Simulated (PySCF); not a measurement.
## [RuCp(CO)2(NCH)]+: computed shieldings and shifts

[RuCp(CO)2(NCH)]+, [C8H6NO2Ru]+.

Bonds: Ru1-C2, Ru1-C3, Ru1-C4, Ru1-C5, Ru1-C6, Ru1-C12, Ru1-C14, Ru1-N16, C2-C3, C2-C6, C3-C4, C4-C5, C5-C6, C12-O13, C14-O15, N16-C17. C2 carries H7; C3 carries H8; C4 carries H9; C5 carries H10; C6 carries H11; C17 carries H18.

Total charge +1.

GIAO calculations in PySCF 2.14 on the PBE0-D3(BJ)/def2-SVP structure: isolated species, scalar relativity only through the core potential, equivalent atoms averaged; basis pcSseg-1 (def2-TZVP on Ru).

(1) Give the isotropic shieldings (ppm) with PBE0, wB97X-D.

(2) And the chemical shifts, against references computed in the same way?

(3) Which part of the shielding of O13/O15 depends on the functional?

## Answers

(1) 
| atoms | environment | PBE0 | wB97X-D |
| --- | --- | --- | --- |
| O13/O15 | oxygen bonded to C | -106.9 | -110.6 |
| N16 | nitrogen bonded to C, Ru | 42.3 | 40.9 |
| C12/C14 | carbon bonded to O, Ru | -31.9 | -34.8 |
| C17 | carbon bonded to N, H | 52.6 | 50.2 |
| C2/C3/C4/C5/C6 | carbon bonded to 2 C, Ru, H | 90.4 | 91.0 |
| H7/H8/H9/H10/H11 | hydrogen on a carbon bonded to 2 C, Ru | 25.79 | 25.97 |
| H18 | hydrogen on a carbon bonded to N | 27.15 | 27.26 |
| HOMO–LUMO gap (eV) | – | 6.05 | 9.63 |

(2) 
```json
{"atoms": "O13/O15", "nucleus, reference": "17O, H2O", "PBE0": "441.5", "wB97X-D": "443.8"}
{"atoms": "N16", "nucleus, reference": "15N, NH3", "PBE0": "223.4", "wB97X-D": "223.0"}
{"atoms": "C12/C14", "nucleus, reference": "13C, TMS", "PBE0": "216.3", "wB97X-D": "219.4"}
{"atoms": "C17", "nucleus, reference": "13C, TMS", "PBE0": "131.8", "wB97X-D": "134.4"}
{"atoms": "C2/C3/C4/C5/C6", "nucleus, reference": "13C, TMS", "PBE0": "94.0", "wB97X-D": "93.5"}
{"atoms": "H7/H8/H9/H10/H11", "nucleus, reference": "1H, TMS", "PBE0": "5.47", "wB97X-D": "5.41"}
{"atoms": "H18", "nucleus, reference": "1H, TMS", "PBE0": "4.12", "wB97X-D": "4.12"}
```

(3) Diamagnetic: PBE0 399, wB97X-D 400 ppm; paramagnetic: PBE0 -506, wB97X-D -510 ppm. The diamagnetic part, set mainly by inner electrons, hardly moves; the paramagnetic part goes with low-lying magnetically allowed excitations and carries the spread.

Ru is described by an effective core potential, so it has no shielding of its own here; spin–orbit effects on the atoms bonded to it, which can be large, are absent, and the values of these neighbours are rough. The averaged C atoms aren't alike in the static structure (σ from 81 to 110 ppm); the average presumes fast exchange among these sites. Unscaled 17O shifts of doubly bonded oxygen tend to come out too high, by tens of ppm or more. Experimental scales use liquid or dissolved standards, which lie at an offset from isolated NH3 (liquid NH3: subtract about 20 ppm) and H2O (liquid H2O: subtract about 36 ppm). Unscaled 15N shifts of sp2 nitrogen come out 20 to 40 ppm too high even then.

Wall time of the runs with 18 atoms in the input: PBE0/pcSseg-1 Ru:def2-TZVP NMR shielding, 90 s; wB97X-D/pcSseg-1 Ru:def2-TZVP NMR shielding, 96 s. They ran on one thread of Arm Neoverse V1. This isn't a like-for-like benchmark. The hosts were shared with other jobs, which can slow a run.
